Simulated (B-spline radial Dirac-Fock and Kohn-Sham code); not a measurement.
# How the binding energies of Es¹⁶⁺ add up

System: the Es¹⁶⁺ ion, configuration [Xe] 4f14 5d10 5f3 6s2; nuclear rms radius 5.8505 fm (A = 252).

These are calculated numbers from a B-spline atomic structure program; the model is ΔSCF Dirac-Fock with Breit, self-energy and vacuum polarisation, finite nucleus, configuration average. The model has no electron correlation. Energies are counted from the vacuum level.

All terms are in eV, carry their sign (relaxation lowers the binding energy) and add up to the binding energy; ⟨r⟩ is the mean radius of the orbital in the initial state.

| subshell | −ε (Koopmans) | relaxation | Gaunt | retardation | self-energy | vacuum polarisation | binding energy | ⟨r⟩ (bohr) |
| --- | --- | --- | --- | --- | --- | --- | --- | --- |
| K | 139790.8 | -104.63 | -689.40 | 67.15 | -463.34 | 129.65 | 138730.2 | 0.012 |
| L1 | 27328.3 | -59.62 | -87.51 | 7.04 | -79.86 | 21.85 | 27130.2 | 0.050 |
| L2 | 26408.2 | -66.08 | -146.44 | 13.03 | -10.15 | 3.37 | 26201.9 | 0.040 |
| L3 | 20853.9 | -58.32 | -88.87 | 22.11 | -7.44 | -0.62 | 20720.7 | 0.052 |
| M1 | 7388.8 | -31.16 | -18.03 | 1.52 | -18.76 | 5.18 | 7327.5 | 0.131 |
| M2 | 6967.9 | -32.98 | -29.78 | 2.11 | -2.88 | 0.89 | 6905.3 | 0.123 |
| M3 | 5651.7 | -28.78 | -17.57 | 4.60 | -2.03 | -0.20 | 5607.7 | 0.143 |
| M4 | 5001.4 | -32.75 | -13.25 | 1.34 | 1.12 | -0.23 | 4957.6 | 0.123 |
| M5 | 4748.4 | -31.42 | -9.39 | 1.46 | 0.50 | -0.21 | 4709.3 | 0.129 |
| N1 | 2242.8 | -12.00 | -4.43 | 0.39 | -5.13 | 1.43 | 2223.1 | 0.283 |
| N2 | 2047.2 | -12.27 | -7.35 | 0.50 | -0.68 | 0.23 | 2027.6 | 0.281 |
| N3 | 1686.5 | -10.21 | -3.93 | 1.16 | -0.46 | -0.07 | 1673.0 | 0.318 |
| N4 | 1379.1 | -10.64 | -2.41 | 0.21 | 0.36 | -0.08 | 1366.5 | 0.312 |
| N5 | 1314.2 | -10.06 | -1.46 | 0.25 | 0.20 | -0.07 | 1303.1 | 0.322 |
| N6 | 908.6 | -11.19 | -0.17 | -0.09 | 0.34 | -0.06 | 897.4 | 0.306 |
| N7 | 890.9 | -10.88 | 0.26 | -0.08 | 0.27 | -0.06 | 880.5 | 0.311 |
| O1 | 766.5 | -2.94 | -1.15 | 0.10 | -1.37 | 0.38 | 761.5 | 0.576 |
| O2 | 682.6 | -2.83 | -1.83 | 0.12 | -0.14 | 0.05 | 677.9 | 0.593 |
| O3 | 587.3 | -2.13 | -0.93 | 0.30 | -0.09 | -0.03 | 584.5 | 0.663 |
| O4 | 459.4 | -1.88 | -0.45 | 0.04 | 0.11 | -0.03 | ? | 0.709 |
| O5 | 444.2 | -1.69 | -0.24 | 0.05 | 0.07 | -0.02 | 442.4 | 0.731 |
| O6,7 | 301.7 | -1.07 | 0.10 | -0.02 | 0.08 | -0.02 | 300.7 | 0.857 |
| P1 | 329.4 | -0.43 | -0.35 | 0.03 | -0.43 | 0.12 | 328.4 | 1.096 |

Question: Which binding energy belongs in the row of O4?

Answer: 457.2 eV, the sum of the terms in that row (to rounding).

For the deepest level, K (1s), the Breit terms make up -0.449 % of the binding energy, QED -0.241 % and orbital relaxation -0.075 %.

Spin-orbit splittings: 2p 5481.2 eV, 3p 1297.5 eV, 3d 248.3 eV, 4p 354.6 eV, 4d 63.39 eV, 4f 16.97 eV, 5p 93.48 eV, 5d 14.74 eV.

Going to the tabulated ground configuration of the next ion removes an electron from O6,7 (5f), computed at 300.7 eV. NIST lists 317 ± 16 eV as the ionisation energy of this species (theoretical), +16.26 eV from the computed value. Where a p, d or f shell is open in either ion the computed value averages over both j values and all terms, while the table refers to the lowest levels; that difference holds spin-orbit splitting (largest in heavy or highly charged ions), term energies where several electrons share open shells, and correlation, and it can reach 10 % or more.
